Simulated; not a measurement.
Reactions of C₂H₆ClSc, SMILES `[CH3][Sc]([CH3])[Cl]`.

Gas-phase electronic energies from the program, PBE0-D4/def2-TZVP geometries. CCSD(T)/CBS is the MP2 limit (def2-TZVPP, def2-QZVPP) plus CCSD(T) − MP2 in def2-TZVPP, frozen cores. This one scheme is used for every species. DFT in def2-TZVPP. Elements past krypton have def2 core potentials. For Br, In, Sc outer-core shells are correlated without core-valence functions, which leaves a few kJ/mol of doubt a bond. Scalar relativity is left out up to krypton. One conformer a species, not always the lowest.

```csv
reaction,B2PLYP (kJ/mol),PBE-D4 (kJ/mol),PBE0-D4 (kJ/mol),CCSD(T)/CBS(def2) (kJ/mol)
`[CH3][Sc]([CH3])[Cl]` + `[F][Al]([SH])[O][SiH3]` → `[CH3][Sc]([Cl])[O][SiH3]` + `[CH3][Al]([F])[SH]`,-77,-83,-77,-74
`[CH3][Sc]([CH3])[Cl]` + `C[Si](F)(Cl)Br` → `[CH3][Sc]([Cl])[Cl]` + `C[Si](C)(F)Br`,-154,-147,-150,-147
`[CH3][Sc]([CH3])[Cl]` + `CCB(O)O[SiH3]` → `[CH3][Sc]([Cl])[O][SiH3]` + `CCB(C)O`,-99,-95,-92,-95
`[CH3][Sc]([CH3])[Cl]` + `CN[SiH2]CN` → `[CH3][Sc]([CH3])[NH2]` + `CN[SiH2]CCl`,96,90,99,95
`[CH3][Sc]([CH3])[Cl]` + H₂O → `[CH3][Sc]([CH3])[OH]` + HCl,45,48,53,48
`[CH3][Sc]([CH3])[Cl]` + `[OH][In]([F])[F]` → `[CH3][Sc]([F])[Cl]` + `[CH3][In]([OH])[F]`,-210,-207,-206,-200
`[CH3][Sc]([CH3])[Cl]` + `N[SiH](N)F` → `[CH3][Sc]([CH3])[F]` + `N[SiH](N)Cl`,41,26,35,45
```

Largest T1 diagnostic: 0.018, for `[OH][In]([F])[F]`.

Wall-clock times of runs on species here (2 to 15 atoms): CCSD(T)/def2-QZVPP single point (2 runs), 0.95 to 1.4 s each on 2 threads; CCSD(T)/def2-TZVPP single point (21 runs), 0.25 s to 20 min each on 2 to 4 threads, plus one NVIDIA H100 GPU for 3 of the runs. They ran on various AMD EPYC and Arm Neoverse processors (where recorded). Some hosts and some GPUs were shared, and the program was a development build.
